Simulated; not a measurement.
All-electron atom: Tl II in [Hg]. Method: Dirac Kohn-Sham, PBE, spin-unpolarised, spherical densities, finite nucleus; Fermi nuclear charge, rms radius 5.4759 fm; computed with a radial shooting solver on a logarithmic mesh with Libxc functionals.

Radial electron density D(r) = 4 pi r^2 rho(r):

| r (bohr) | D(r) (e/bohr) |
|---|---|
| 0.002371 | 38.74 |
| 0.00276 | 46.49 |
| 0.003213 | 55.20 |
| 0.00374 | 64.77 |
| 0.00432 | 74.40 |
| 0.005029 | 84.80 |
| 0.005854 | 94.93 |
| 0.006761 | 103.7 |
| 0.007871 | 111.2 |
| 0.009163 | 116.3 |
| 0.01067 | 118.5 |
| 0.01232 | 117.7 |
| 0.01434 | 114.3 |
| 0.0167 | 109.6 |
| 0.01928 | 105.9 |
| 0.02245 | 104.8 |
| 0.02613 | 108.8 |
| 0.03042 | 118.2 |
| 0.03513 | 130.6 |
| 0.0409 | 143.4 |
| 0.04762 | 151.1 |
| 0.05499 | 150.0 |
| 0.06402 | 140.3 |
| 0.07453 | 127.5 |
| 0.08676 | 119.9 |
| 0.1002 | 122.7 |
| 0.1167 | 133.8 |
| 0.1358 | 142.3 |
| 0.1568 | 137.3 |
| 0.1826 | 116.9 |
| 0.2126 | 92.58 |
| 0.2474 | 80.08 |
| 0.2858 | 83.50 |
| 0.3327 | 92.82 |
| 0.3873 | 92.83 |
| 0.4473 | 79.23 |
| 0.5207 | 57.63 |
| 0.6062 | 39.36 |
| 0.7057 | 29.31 |
| 0.815 | 25.25 |
| 0.9488 | 22.32 |
| 1.105 | 18.41 |
| 1.276 | 14.02 |
| 1.485 | 9.717 |
| 1.729 | 6.392 |
| 2.013 | 4.051 |
| 2.324 | 2.520 |
| 2.706 | 1.420 |
| 3.15 | 0.7185 |
| 3.638 | 0.3316 |
| 4.235 | 0.1241 |
| 4.93 | 0.03749 |
| 5.74 | 0.008724 |
| 6.629 | 0.001654 |
| 7.717 | 0.0002034 |

D(r) has 4 maxima, at r = 0.0110, 0.0504, 0.139, 0.360 bohr, and minima at 0.0216, 0.0896, 0.255 bohr, inside which lie 2.03, 11.04, 30.07 electrons.

Run time: the calculation behind this took 0.15 s (wall time) on one thread (processor not recorded).
